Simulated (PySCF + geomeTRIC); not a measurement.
Calculation: r2SCAN-D4/def2-TZVP (PySCF + geomeTRIC). fastk is a local helper that only speeds up exchange builds. No frequencies were computed at this level.

```python
import json, numpy as np
from pyscf import gto, dft
from fastk import lowrank_exchange
atoms = """
C     -1.425716     0.020018    -0.123498
C     -0.221678    -0.029856     0.541606
C      0.994469     0.026738    -0.019252
N      2.075166     0.366029    -0.454927
H     -1.469783     0.169558    -1.185850
H     -2.348598    -0.075076     0.413915
H     -0.218022    -0.186916     1.614058
H      2.751801    -0.287418    -0.837368
"""
def scf(charge, spin, dm0=None):
    mol = gto.M(atom=atoms, basis='def2-tzvp', ecp={}, charge=charge, spin=spin, verbose=3, max_memory=3780)
    mf = dft.KS(mol, xc='r2scan').density_fit(auxbasis="def2-universal-jkfit")
    mf.disp = 'd4'
    mf.grids.level = 4
    mf.conv_tol = 1e-8
    mf.max_cycle = 60
    mf.kernel(dm0)
    if not mf.converged:
        mf = mf.newton().run(mf.mo_coeff, mf.mo_occ).undo_soscf()
    return mf
mf = scf(0, 1)
lowrank_exchange(mf)  # same exchange matrices as the stock routine, built faster for response steps
mo, _, stable, _ = mf.stability(return_status=True)
if not stable:
    mf.kernel(mf.make_rdm1(mo, mf.mo_occ))
del mf.get_jk
from pyscf.geomopt.geometric_solver import kernel as optimize
path = []
done, mol = optimize(mf, maxsteps=80, assert_convergence=False, callback=lambda env: path.append((env["energy"], bool(env["g_scanner"].converged))))
res = dict(converged=bool(done and path[-1][1]), energy=path[-1][0], path=[e for e, c in path], xyz=mol.atom_coords(unit="Angstrom").tolist(), nao=mol.nao)
json.dump(res, open("result.json", "w"))
```

Output:

```
converged SCF energy = -171.347425576167  <S^2> = 0.77391934  2S+1 = 2.023778
<class 'pyscf.df.df_jk.DFUKS'> wavefunction is stable in the internal stability analysis
Geometry optimization cycle 1
converged SCF energy = -171.347425578082  <S^2> = 0.77392178  2S+1 = 2.0237804
cycle 1: E = -171.347425578  dE = -171.347  norm(grad) = 0.0225004
Geometry optimization cycle 2
converged SCF energy = -171.348396131533  <S^2> = 0.77537044  2S+1 = 2.0252115
cycle 2: E = -171.348396132  dE = -0.000970553  norm(grad) = 0.010801
Geometry optimization cycle 3
converged SCF energy = -171.348494715535  <S^2> = 0.77563873  2S+1 = 2.0254765
cycle 3: E = -171.348494716  dE = -9.8584e-05  norm(grad) = 0.00546996
Geometry optimization cycle 4
converged SCF energy = -171.348550223206  <S^2> = 0.77554078  2S+1 = 2.0253797
cycle 4: E = -171.348550223  dE = -5.55077e-05  norm(grad) = 0.00224904
Geometry optimization cycle 5
converged SCF energy = -171.348556582599  <S^2> = 0.77537488  2S+1 = 2.0252159
cycle 5: E = -171.348556583  dE = -6.35939e-06  norm(grad) = 0.00182034
Geometry optimization cycle 6
converged SCF energy = -171.348564844028  <S^2> = 0.77525081  2S+1 = 2.0250934
cycle 6: E = -171.348564844  dE = -8.26143e-06  norm(grad) = 0.00110389
Geometry optimization cycle 7
converged SCF energy = -171.348570102612  <S^2> = 0.77510873  2S+1 = 2.0249531
cycle 7: E = -171.348570103  dE = -5.25858e-06  norm(grad) = 0.000602403
Geometry optimization cycle 8
converged SCF energy = -171.348571181878  <S^2> = 0.77503578  2S+1 = 2.024881
cycle 8: E = -171.348571182  dE = -1.07927e-06  norm(grad) = 0.000289302
Geometry optimization cycle 9
converged SCF energy = -171.348571302161  <S^2> = 0.77501396  2S+1 = 2.0248595
cycle 9: E = -171.348571302  dE = -1.20283e-07  norm(grad) = 0.000258134
<class 'geometric.internal.Distance'> : 7
<class 'geometric.internal.Angle'> : 5
<class 'geometric.internal.LinearAngle'> : 2
<class 'geometric.internal.OutOfPlane'> : 2
<class 'geometric.internal.Dihedral'> : 6
<class 'geometric.internal.TranslationX'> : 1
<class 'geometric.internal.TranslationY'> : 1
<class 'geometric.internal.TranslationZ'> : 1
<class 'geometric.internal.RotationA'> : 1
<class 'geometric.internal.RotationB'> : 1
<class 'geometric.internal.RotationC'> : 1
Step    0 : Gradient = 7.955e-03/1.211e-02 (rms/max) Energy = -171.3474255781
Step    1 : Displace = 2.413e-02/3.798e-02 (rms/max) Trust = 1.000e-01 (=) Grad = 3.819e-03/7.237e-03 (rms/max) E (change) = -171.3483961315 (-9.706e-04) Quality = 1.130
Step    2 : Displace = 3.054e-02/5.197e-02 (rms/max) Trust = 1.414e-01 (+) Grad = 1.934e-03/4.203e-03 (rms/max) E (change) = -171.3484947155 (-9.858e-05) Quality = 0.627
Step    3 : Displace = 1.465e-02/2.504e-02 (rms/max) Trust = 1.414e-01 (=) Grad = 7.952e-04/1.410e-03 (rms/max) E (change) = -171.3485502232 (-5.551e-05) Quality = 0.961
Step    4 : Displace = 2.941e-03/4.539e-03 (rms/max) Trust = 2.000e-01 (+) Grad = 6.436e-04/1.065e-03 (rms/max) E (change) = -171.3485565826 (-6.359e-06) Quality = 0.678
Step    5 : Displace = 2.691e-03/5.265e-03 (rms/max) Trust = 2.000e-01 (=) Grad = 3.903e-04/7.940e-04 (rms/max) E (change) = -171.3485648440 (-8.261e-06) Quality = 1.327
Step    6 : Displace = 3.647e-03/6.744e-03 (rms/max) Trust = 2.828e-01 (+) Grad = 2.130e-04/3.518e-04 (rms/max) E (change) = -171.3485701026 (-5.259e-06) Quality = 1.159
Step    7 : Displace = 1.766e-03/3.684e-03 (rms/max) Trust = 3.000e-01 (+) Grad = 1.023e-04/2.017e-04 (rms/max) E (change) = -171.3485711819 (-1.079e-06) Quality = 0.846
Step    8 : Displace = 8.508e-04/1.377e-03 (rms/max) Trust = 3.000e-01 (=) Grad = 9.126e-05/1.781e-04 (rms/max) E (change) = -171.3485713022 (-1.203e-07) Quality = 0.270
Converged! =D
```

Cost: roughly 21 core-minutes.
